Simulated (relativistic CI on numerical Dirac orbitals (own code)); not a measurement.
## Forbidden transitions in Cf³⁰⁺

Calculated at this level of theory: Dirac-Coulomb-Breit CI, orbitals from a KLI potential per configuration, a model potential for QED, unscaled Slater integrals (own radial code, finite nucleus).

Configuration list (outside the closed core [Kr] 4d10 4f14): 5s²5p⁶, 5s²5p⁵5d, 5s5p⁶5d, 5s²5p⁵5f, 5s²5p⁵5g, 5s5p⁶5f, 5s²5p⁵6s, 5s5p⁶5g, 5s²5p⁵6p, 5p⁶5d², 5p⁵5d³, 5p⁵5d²5f, 5p⁵5d²5g, 5p⁵5d²6s. Double excitations out of closed p, d and f shells are left out; levels of such configurations are missing from the list, as are those of other unlisted configurations, and high levels can miss mixing partners. These lack a partner that the ground configuration has and come out too high: 5s²5p⁵6p.

```tsv
λ vac (Å)	Lower	Upper	Type	A (s⁻¹)	log gf
34.452	5s²5p⁵5f ³D1 [14]	5p⁶5d² ³P1 [68]	E2	9.09e+07	-4.31
34.822	5s²5p⁵5f ³D1 [14]	5p⁶5d² ³F3 [66]	E2	3.83e+07	-4.31
35.233	5s²5p⁵5f ³D2 [15]	5p⁶5d² ³F3 [66]	E2	6.55e+07	-4.07
36.868	5s5p⁶5d ¹D2 [27]	5p⁶5d² ¹S0 [72]	E2	8.87e+08	-3.74
37.532	5s5p⁶5d ³D1 [22]	5p⁶5d² ³P1 [68]	E2	3.20e+08	-3.69
37.635	5s5p⁶5d ³D1 [22]	5p⁶5d² ³P2 [67]	E2	2.09e+08	-3.65
37.676	5s5p⁶5d ¹D2 [27]	5p⁶5d² ¹D2 [71]	E2	6.50e+08	-3.16
37.697	5s5p⁶5d ³D2 [23]	5p⁶5d² ³P2 [67]	E2	1.36e+08	-3.84
37.971	5s5p⁶5d ³D1 [22]	5p⁶5d² ³F3 [66]	E2	1.34e+08	-3.69
38.034	5s5p⁶5d ³D2 [23]	5p⁶5d² ³F3 [66]	E2	2.32e+08	-3.45
39.210	5s5p⁶5d ³D3 [26]	5p⁶5d² ³P1 [68]	E2	2.95e+08	-3.69
39.314	5s5p⁶5d ³D2 [23]	5p⁶5d² ³P0 [64]	E2	5.76e+08	-3.87
39.322	5s5p⁶5d ³D3 [26]	5p⁶5d² ³P2 [67]	E2	2.39e+08	-3.56
39.689	5s5p⁶5d ³D3 [26]	5p⁶5d² ³F3 [66]	E2	1.78e+08	-3.53
40.033	5s5p⁶5d ³D1 [22]	5p⁶5d² ³F2 [60]	E2	1.80e+08	-3.66
40.102	5s5p⁶5d ³D2 [23]	5p⁶5d² ³F2 [60]	E2	3.47e+08	-3.38
40.305	5s5p⁶5d ¹D2 [27]	5p⁶5d² ³F3 [66]	E2	7.93e+07	-3.87
61.328	5s²5p⁵5d ³P°1 [3]	5s²5p⁵6s ³P°2 [24]	E2	2.56e+07	-4.14
62.188	5s²5p⁵5d ³D°2 [5]	5s²5p⁵6s ³P°2 [24]	E2	3.04e+07	-4.05
66.938	5s²5p⁵5d ³F°4 [6]	5s²5p⁵6s ³P°2 [24]	E2	5.90e+07	-3.70
```

Terms are leading LS components. Brackets give the number of a level in order of energy, since labels repeat. The list gives strong lines, with weight on those to low levels, among the lowest 200 of 1262 levels, so that lines to higher ones, which can be the strongest, are missing. Levels whose partners in the same complex of configurations lie outside the list can be far off, and so can their lines. Rates are taken at the computed energies, electric ones in the length gauge.

At this charge energies of transitions that change n are usually good to better than 1 %, and those within a shell (Δn = 0) to a few per cent.

LS names give the leading component of a level, which can be under half, so a name can repeat, a term be missing and a line seem to break the LS rules.

Run time: the calculation behind this took 1.9 s of wall time on one thread of Intel Xeon Platinum 8375C (Ice Lake). The host was shared with other jobs.
